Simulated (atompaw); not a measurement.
# Pseudopotential generation for Ga (Z = 31): PAW (atompaw), LDA (PW92), scalar-relativistic.

atompaw 4.2.0.5 input, output lines left out:

```
Ga 31
LDA-PW scalarrelativistic loggrid 1500 logderivrange -13 5 451
4 4 3 0 0 0
4 0 1.75
4 1 1.25
0 0 0
c
c
v
v
c
v
v
v
2
1.30 1.25 1.25 1.10
n
n
y
-0.25
n
custom rrkj gramschmidtortho besselshape
3 -0.5 vpsmatchnc
1.05
1.30
0.95
1.30
1.30
1.30
```

All-electron outer shells of the reference configuration (LDA (PW92), scalar-relativistic, ld1.x):

| shell | level (eV) | outermost node (bohr) | outermost maximum (bohr) |
| --- | --- | --- | --- |
| 2s | -1260.54 | 0.07 | 0.18 |
| 2p | -1098.69 | – | 0.15 |
| 3s | -147.94 | 0.27 | 0.56 |
| 3p | -99.16 | 0.24 | 0.56 |
| 3d | -19.90 | – | 0.53 |
| 4s | -9.47 | 0.81 | 1.87 |
| 4p | -2.94 | 0.87 | 2.50 |

(1) Does this generation succeed?

Results:

(1) No. atompaw 4.2.0.5 stopped with "atompaw: The overlap operator has at least one negative eigenvalue!": the overlap operator built from these waves and projectors is not positive definite.

Run time: the atompaw run behind this lasted 7.2 s of wall time on one thread (processor not recorded).
